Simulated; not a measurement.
Tl+, 80 electrons, occupied as [Hg].

All-electron calculation, scalar-relativistic Kohn-Sham, exchange-only LDA, spin-polarised, spherical densities, point nucleus. Program: a radial shooting solver on a logarithmic mesh with Libxc functionals.

Energy parts (eV):
| part | energy |
|---|---|
| total | -550386.14 |
| kinetic | 620174.12 |
| electron-nucleus | -1372902.53 |
| Hartree | 212101.89 |
| exchange | -9759.62 |

Orbitals (lengths in bohr, moments of r in powers of bohr):
| orbital | occ. | eigenvalue (eV) | <r^2> | <r> | <r^4> |
|---|---|---|---|---|---|
| 1s | 2 | -85575.25 | 0.0003690 | 0.01632 | 3.759e-07 |
| 2s | 2 | -15241.91 | 0.005608 | 0.06877 | 0.00005455 |
| 2p | 6 | -13113.11 | 0.004758 | 0.06237 | 0.00004492 |
| 3s | 2 | -3641.856 | 0.03612 | 0.1777 | 0.001964 |
| 3p | 6 | -3029.367 | 0.03731 | 0.1794 | 0.002180 |
| 3d | 10 | -2394.304 | 0.03090 | 0.1625 | 0.001673 |
| 4s | 2 | -816.3816 | 0.1733 | 0.3919 | 0.04331 |
| 4p | 6 | -615.6085 | 0.1985 | 0.4179 | 0.05816 |
| 4d | 10 | -380.4048 | 0.2237 | 0.4401 | 0.07894 |
| 4f | 14 | -119.9479 | 0.2632 | 0.4679 | 0.1377 |
| 5s | 2 | -137.0357 | 0.8610 | 0.8762 | 1.072 |
| 5p | 6 | -82.0342 | 1.147 | 1.007 | 1.977 |
| 5d | 10 | -21.4617 | 2.270 | 1.390 | 9.340 |
| 6s | 2 | -15.4460 | 6.537 | 2.402 | 66.52 |

The highest occupied level is 6s at -15.446 eV. The density falls to 0.001 e/bohr^3 at r = 3.97 bohr. For comparison, the ionisation energy in NIST's Atomic Spectra Database is 20.428 eV (measured). In exact Kohn-Sham theory the highest level is minus the ionisation energy, but local and semilocal functionals leave it too shallow, through self-interaction and a potential that decays too fast; potentials with the right tail come closer. Summed over all electrons, <r^2> = 52.48 bohr^2, which gives a Langevin (diamagnetic) susceptibility term of -41.6 x 10^-6 cm^3/mol.

Beside tabulated values, note that scalar-relativistic runs lack spin-orbit coupling.

Run time: the run behind this took 0.27 s on one thread (processor not recorded).
